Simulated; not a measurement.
Consider the cleavage of the B–Si bond: `B[SiH](C)B[SiH3]` + `COC(O)S` → `BSC(O)OC` + `C[SiH2]B[SiH3]`.

Gas-phase electronic energies from the program, PBE0-D4/def2-TZVP geometries. CCSD(T)/CBS adds triple-zeta CCSD(T) − MP2 to the extrapolated MP2 energy (def2 sets, frozen cores). DFT in def2-TZVPP. Each species was taken in one conformer, which may not be the lowest.

`B[SiH](C)B[SiH3]`:

```xyz
15

B     2.052   -0.538    0.968
Si    0.479   -1.081   -0.155
C     0.508   -0.430   -1.919
B    -0.965   -0.310    1.002
Si   -1.816    1.470    0.650
H     2.346   -1.160    1.945
H     2.681    0.451    0.723
H     0.354   -2.572   -0.146
H     0.619    0.657   -1.920
H    -0.416   -0.676   -2.446
H     1.341   -0.855   -2.482
H    -1.229   -0.882    2.021
H    -1.894    1.826   -0.794
H    -3.167    1.647    1.251
H    -0.892    2.453    1.301
```

`COC(O)S`:

```xyz
11

C     1.303    0.961    0.249
O     0.128    0.693   -0.492
C    -0.681   -0.249    0.095
O    -0.009   -1.474    0.091
S    -2.273   -0.315   -0.777
H     1.056    1.268    1.273
H     1.808    1.783   -0.257
H     1.961    0.090    0.284
H    -0.940    0.048    1.127
H    -0.629   -2.156    0.365
H    -1.725   -0.647   -1.958
```

`BSC(O)OC`:

Cartesian coordinates in Å:
```
B -1.154 1.253 1.637
S -0.342 -0.296 1.527
C 0.906 -0.037 0.150
O 2.183 -0.108 0.630
O 0.739 -0.994 -0.828
C -0.424 -0.841 -1.611
H -0.866 2.142 0.892
H -1.996 1.366 2.472
H 0.734 0.980 -0.220
H 2.382 -1.030 0.830
H -0.378 -1.600 -2.390
H -0.457 0.152 -2.074
H -1.329 -0.987 -1.013
```

`C[SiH2]B[SiH3]`:

```xyz
13

C    -1.937   -0.208    0.106
Si   -0.642    0.815    0.997
B     1.260    0.394    0.521
Si    1.776   -0.628   -1.125
H    -1.809   -0.137   -0.977
H    -1.859   -1.261    0.385
H    -2.944    0.132    0.353
H    -0.873    0.756    2.470
H    -0.773    2.254    0.596
H     2.125    0.769    1.260
H     1.733   -2.061   -0.695
H     3.140   -0.349   -1.649
H     0.803   -0.477   -2.243
```

```csv
level,ΔE (kJ/mol)
PBE-D4,-128.2
r2SCAN,-131.0
HF/def2-QZVPP,-123.5
SCS-MP2/def2-QZVPP,-130.7
```

(1) What does CCSD(T)/CBS give? (Best estimate.)

Largest T1 diagnostic among the species: 0.015.

Answers

(1) Computed: -126.8 kJ/mol. The listed levels differ from it by -1.4, -4.2, 3.3, -3.9 kJ/mol.

In def2-TZVPP, CCSD(T) changes the Hartree–Fock value by −3.1 kJ/mol (the triples alone add −2.9 kJ/mol) and MP2 changes it by −11.0 kJ/mol.

CCSD(T)/CBS has its own doubt, a few kJ/mol and more with outer-core shells, so smaller differences from it don't rank the levels.

Wall times of runs on species here (11 to 15 atoms): PBE-D4/def2-TZVPP single point (4 runs), 1.2 to 6 s each on 2 to 4 threads, plus one NVIDIA H100 GPU for one of the runs; PBE0-D4/def2-TZVPP single point (4 runs), 1.5 to 4.9 s each on 2 to 4 threads, plus one NVIDIA H100 GPU for one of the runs; MP2/def2-QZVPP single point (4 runs), 6.5 to 40 s each on 2 to 4 threads, plus one NVIDIA H100 GPU for one of the runs; PBE0-D4/def2-TZVP relaxation (4 runs), 16 s to 2.1 min each on 2 to 4 threads, plus one NVIDIA H100 GPU for one of the runs; CCSD(T)/def2-TZVPP single point (4 runs), 14 s to 8.3 min each on 2 to 4 threads, plus one NVIDIA H100 GPU for one of the runs. They ran on various AMD EPYC, Arm Neoverse and Intel Xeon processors. The hosts and some GPUs were shared, so the times are rough. The program was a development build.
